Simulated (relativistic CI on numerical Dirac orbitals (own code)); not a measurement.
Electric-dipole lines of Rg91+

These numbers are calculated, not measured: Dirac-Coulomb-Breit CI, separate exchange-only KLI orbitals for each configuration, model QED, unscaled Slater integrals (own radial code, finite nucleus).

Configuration list (outside the closed core [Ne]): 3s²3p⁶3d², 3s²3p⁵3d³, 3s3p⁶3d³, 3s²3p⁶3d4s, 3s²3p⁶3d4p, 3s²3p⁶3d4d, 3s²3p⁵3d²4s, 3s²3p⁶3d4f, 3s²3p⁶4s², 3s²3p⁵3d²4p, 3s²3p⁶4s4p, 3p⁶3d⁴, 3p⁵3d⁵, 3p⁵3d⁴4s. Double excitations out of closed p, d and f shells are left out; levels of such configurations are missing from the list, as are those of other unlisted configurations, and high levels can miss mixing partners. These lack a partner that the ground configuration has and come out too high: 3s²3p⁵3d²4p.

| λ vac (Å) | Lower | Upper | A (s⁻¹) | E lower (10³ cm⁻¹) | E upper (10³ cm⁻¹) |
| --- | --- | --- | --- | --- | --- |
| 2.2533 | 3s²3p⁶3d² ³F3 [5] | 3s²3p⁵3d²4s ³F°3 [192] | 1.70e+14 | 3951.7 | 48331.7 |
| 2.2534 | 3s²3p⁶3d² ³F2 [1] | 3s²3p⁵3d²4s ³G°3 [169] | 2.70e+14 | 0.0 | 44378.2 |
| 2.2542 | 3s²3p⁶3d² ³F2 [1] | 3s²3p⁵3d²4s ³F°2 [168] | 2.44e+14 | 0.0 | 44361.8 |
| 2.2552 | 3s²3p⁶3d² ³F3 [5] | 3s²3p⁵3d²4s ³G°4 [190] | 2.15e+14 | 3951.7 | 48293.4 |
| 2.2589 | 3s²3p⁶3d² ¹G4 [9] | 3s²3p⁵3d²4s ¹H°5 [197] | 2.02e+14 | 4130.6 | 48399.5 |
| 3.7477 | 3s²3p⁶3d² ³F2 [1] | 3s²3p⁵3d³ ³D°1 [83] | 2.03e+14 | 0.0 | 26683.3 |
| 3.7578 | 3s²3p⁶3d² ³F3 [5] | 3s²3p⁵3d³ ¹G°4 [94] | 4.90e+13 | 3951.7 | 30563.3 |
| 3.7655 | 3s²3p⁶3d² ³F3 [5] | 3s²3p⁵3d³ ³F°3 [93] | 8.04e+13 | 3951.7 | 30508.8 |
| 3.7678 | 3s²3p⁶3d² ³P2 [8] | 3s²3p⁵3d³ ³S°1 [95] | 1.74e+14 | 4094.5 | 30635.2 |
| 3.7681 | 3s²3p⁶3d² ¹G4 [9] | 3s²3p⁵3d³ ¹F°3 [97] | 1.57e+14 | 4130.6 | 30669.5 |
| 3.7770 | 3s²3p⁶3d² ³P1 [10] | 3s²3p⁵3d³ ³D°2 [96] | 1.29e+14 | 4183.5 | 30659.7 |
| 3.7785 | 3s²3p⁶3d² ³F3 [5] | 3s²3p⁵3d³ ³D°2 [92] | 1.51e+14 | 3951.7 | 30417.2 |
| 3.7832 | 3s²3p⁶3d² ¹G4 [9] | 3s²3p⁵3d³ ¹G°4 [94] | 1.81e+14 | 4130.6 | 30563.3 |
| 3.7858 | 3s²3p⁶3d² ³P2 [8] | 3s²3p⁵3d³ ³F°3 [93] | 8.89e+13 | 4094.5 | 30508.8 |
| 3.7942 | 3s²3p⁶3d² ³F4 [26] | 3s²3p⁵3d³ ³G°5 [122] | 1.42e+14 | 8008.1 | 34364.1 |
| 3.7949 | 3s²3p⁶3d² ³F4 [26] | 3s²3p⁵3d³ ³F°4 [121] | 1.41e+14 | 8008.1 | 34359.5 |
| 3.8251 | 3s²3p⁶3d² ³F2 [1] | 3s²3p⁵3d³ ³F°2 [82] | 1.15e+14 | 0.0 | 26143.1 |
| 3.8818 | 3s²3p⁵3d³ ³D°2 [3] | 3s3p⁶3d³ ³D2 [85] | 6.63e+13 | 3828.1 | 29589.0 |
| 3.8900 | 3s²3p⁵3d³ ³H°6 [14] | 3s3p⁶3d³ ³G5 [102] | 1.57e+14 | 7771.4 | 33478.6 |
| 3.8901 | 3s²3p⁵3d³ ³I°7 [40] | 3s3p⁶3d³ ³H6 [132] | 1.53e+14 | 11754.4 | 37460.6 |
| 3.8996 | 3s²3p⁵3d³ ³D°2 [3] | 3s3p⁶3d³ ³D1 [84] | 1.09e+14 | 3828.1 | 29471.7 |
| 3.9007 | 3s²3p⁵3d³ ³F°3 [6] | 3s3p⁶3d³ ³D2 [85] | 1.84e+14 | 3952.7 | 29589.0 |
| 3.9010 | 3s²3p⁵3d³ ³G°5 [15] | 3s3p⁶3d³ ³G4 [101] | 1.23e+14 | 7796.2 | 33430.5 |
| 3.9017 | 3s²3p⁵3d³ ⁵G°6 [38] | 3s3p⁶3d³ ⁵F5 [129] | 1.46e+14 | 11684.5 | 37314.3 |
| 3.9055 | 3s²3p⁵3d³ ⁵G°4 [12] | 3s3p⁶3d³ ⁵F3 [98] | 1.39e+14 | 7706.7 | 33311.7 |
| 11.790 | 3s²3p⁶3d² ¹G4 [9] | 3s²3p⁵3d³ ¹F°3 [67] | 9.66e+12 | 4130.6 | 12612.3 |
| 11.851 | 3s²3p⁶3d² ³F3 [5] | 3s²3p⁵3d³ ³D°2 [59] | 8.10e+12 | 3951.7 | 12390.0 |
| 11.890 | 3s²3p⁶3d² ³F2 [1] | 3s²3p⁵3d³ ³F°2 [32] | 8.05e+12 | 0.0 | 8410.8 |
| 11.925 | 3s²3p⁶3d² ¹G4 [9] | 3s²3p⁵3d³ ¹G°4 [65] | 1.02e+13 | 4130.6 | 12516.0 |
| 11.942 | 3s²3p⁶3d² ³F2 [1] | 3s²3p⁵3d³ ³G°3 [30] | 8.67e+12 | 0.0 | 8373.6 |

Terms are leading LS components. Brackets give the number of a level in order of energy, since labels repeat. The list gives strong lines, with weight on those to low levels, without lines whose two gauges differ by over a factor of 2.5, among the lowest 200 of 1170 levels, so that lines to higher ones, which can be the strongest, are missing. Levels whose partners in the same complex of configurations lie outside the list can be far off, and so can their lines. Rates are taken at the computed energies, electric ones in the length gauge.

At this charge energies of transitions that change n are usually good to better than 1 %, and those within a shell (Δn = 0) to a few per cent.

LS names give the leading component of a level, which can be under half, so a name can repeat, a term be missing and a line seem to break the LS rules.

Time and hardware: the calculation behind this needed 1.5 s (wall time) on one thread of Arm Neoverse N1. The host was shared, so the time is rough.
